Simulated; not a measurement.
Results of a calculation; reference values are marked as such.
Species: Am. Configuration: [Rn] 5f7 7s2 (the NIST ground configuration).

Code: a radial shooting solver on a logarithmic mesh with Libxc functionals. Model: scalar-relativistic Kohn-Sham, RPBE, spin-polarised, spherical densities, finite nucleus; open shells are filled with parallel spins first (spin-orbit coupling, left out, can overturn this in heavy ions); Fermi nuclear charge, rms radius 5.9048 fm.

Energy parts (Ry):
total: -60734.2128
kinetic: 72316.9584
electron-nucleus: -154568.2879
Hartree: 22519.6454
exchange-correlation: -1002.5287

Orbitals (lengths in bohr, moments of r in powers of bohr):
orbital,occ.,eigenvalue (Ry),<r>
1s up,1,-9216.909,0.01301
1s down,1,-9216.909,0.01301
2s up,1,-1744.877,0.05459
2s down,1,-1744.876,0.05459
2p up,3,-1433.816,0.05131
2p down,3,-1433.815,0.05131
3s up,1,-445.0606,0.1409
3s down,1,-445.0080,0.1409
3p up,3,-359.3326,0.1459
3p down,3,-359.2773,0.1459
3d up,5,-288.3630,0.1329
3d down,5,-288.3201,0.1329
4s up,1,-115.4253,0.3041
4s down,1,-115.3921,0.3041
4p up,3,-87.43923,0.3288
4p down,3,-87.41231,0.3288
4d up,5,-60.46613,0.3405
4d down,5,-60.43627,0.3405
4f up,7,-32.35058,0.3338
4f down,7,-32.30115,0.3338
5s up,1,-25.91519,0.6273
5s down,1,-25.74891,0.6256
5p up,3,-17.15444,0.7079
5p down,3,-16.93315,0.7053
5d up,5,-8.24416,0.8261
5d down,5,-7.96876,0.8227
5f up,7,-0.27279,1.334
5f down,0,-0.00167,1.548
6s up,1,-3.81514,1.383
6s down,1,-3.53234,1.398
6p up,3,-1.75047,1.731
6p down,3,-1.54089,1.775
7s up,1,-0.29030,4.051
7s down,1,-0.25795,4.273

The highest occupied level is 7s down at -3.510 eV. The density falls to 0.001 e/bohr^3 at r = 5.19 bohr. Spin moment in Bohr magnetons: 7. Summed over all electrons, <r^2> = 96.98 bohr^2, which gives a Langevin (diamagnetic) susceptibility term of -76.8 x 10^-6 cm^3/mol.

Run time: the run behind this took 0.52 s (wall time) on one thread (processor not recorded).
